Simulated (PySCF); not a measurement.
# Static response to an electric field

C₅H₉FOSi.
Geometry (GFN2-xTB, Å), atoms numbered from 1 in this order:
```xyz
17
C5H9FOSi angstrom
C     -2.494    0.566    0.532
C     -1.798   -0.793    0.491
Si     0.094   -0.668    0.602
C      0.681    0.236   -1.001
O     -0.128    0.549   -1.855
C      2.107    0.559   -1.219
C      3.113    0.245   -0.417
F      2.961   -0.424    0.729
H     -3.575    0.448    0.473
H     -2.260    1.094    1.454
H     -2.174    1.178   -0.308
H     -2.078   -1.299   -0.434
H     -2.172   -1.412    1.309
H      0.512    0.144    1.748
H      0.718   -1.994    0.616
H      2.332    1.096   -2.131
H      4.153    0.487   -0.598
```

Level: PBE0/def2-SVPD (PySCF), static field, nuclei fixed, core orbitals frozen in the response. The polarisability tensor in these axes (au):

```
x   113.86  -0.66   2.31
y    -0.66  75.28  -8.70
z     2.31  -8.70  85.56
```

Question: Give the principal values, the mean and the anisotropy Δα = √{½[(α1 − α2)² + (α2 − α3)² + (α1 − α3)²]}.

Answer: Principal values 70.31, 90.29 and 114.10 au; mean 91.57 au = 13.57 Å³ = 15.10 × 10⁻⁴⁰ C²·m²/J; Δα = 37.97 au (41 % of the mean).

Question: What is the dipole moment, and where does it point?

Answer: (2.07, -0.05, 0.77) D, 2.20 D in size, pointing from the negative to the positive side. Measured along this direction, the outermost atoms are H9 at the negative end and H17 at the positive end.

Question: Estimate the molar refractivity from the static electronic polarisability.

Answer: Lorentz–Lorenz: R = (4π/3)N_A α = 2.5225 cm³/(mol·Å³) × 13.57 Å³ = 34.2 cm³/mol, in the limit of long wavelengths.

Question: Rayleigh depolarisation ratio (linearly polarised light, static tensor)?

Answer: ρ = 3Δα²/(45ᾱ² + 4Δα²) = 4324.4/(377308 + 5765.8) = 0.0113.

Question: Traceless (Buckingham) quadrupole moment about the centre of nuclear charge: eigenvalues?

Answer: -12.31, -2.76, 15.07 D·Å. The values depend on the origin, since the dipole doesn't vanish. The electronic extent ⟨r²⟩ about the same centre is 1417 bohr², a root-mean-square distance of 2.38 Å for the 70 electrons.

Question: Along which axes do the principal values lie, and how far do the nuclei extend along each?

Answer: Largest value along (1.00, -0.04, 0.09), where the nuclei span 7.59 Å; middle along (-0.10, -0.50, 0.86), 4.65 Å; least along (-0.01, 0.87, 0.50), 3.14 Å. The response follows the extents in order.

Question: In a dilute gas of rigid molecules at 273 K, how does the orientational term μ²/3kT compare with the electronic polarisability?

Answer: In Gaussian units μ²/3kT = 42.98 Å³ against 13.57 Å³, a ratio of 3.17; the Debye molar polarisation (4π/3)N_A(α + μ²/3kT) is 142.7 cm³/mol, leaving out the vibrational part.

Geometry: GFN2-xTB, one conformer, isolated molecule.

The TDDFT PBE0/def2-SVPD run behind this (17 atoms in its input) took 2 min of wall time on one thread of Intel Xeon at 2.5 GHz, with a peak memory of 0.97 GiB. The host was shared with other jobs, which can slow a run.
